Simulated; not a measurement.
Name a neutral molecule of C, F, Si and H with size of the dipole moment (ωB97M-V/def2-TZVPP) between 1.75 and 2.05 D and LUMO energy (B3LYP/def2-TZVPP) between -1.30 and -1.00 eV (PBE0-D4/def2-TZVP geometry).

`F[Si]1(F)C=C1` (1.98 D, -1.05 eV); `CC1(F)C=C1[SiH3]` (2.01 D, -1.07 eV). Other molecules can fit too; these were computed, each in one conformer that needn't be the lowest.

B3LYP here is the variant with VWN-RPA as its local correlation; programs differ in this.

Wall time of a run on species here: PBE0-D4/def2-TZVP vibrational analysis, 6.1 min. It ran on 2 threads of AMD EPYC. Shared host; development build.
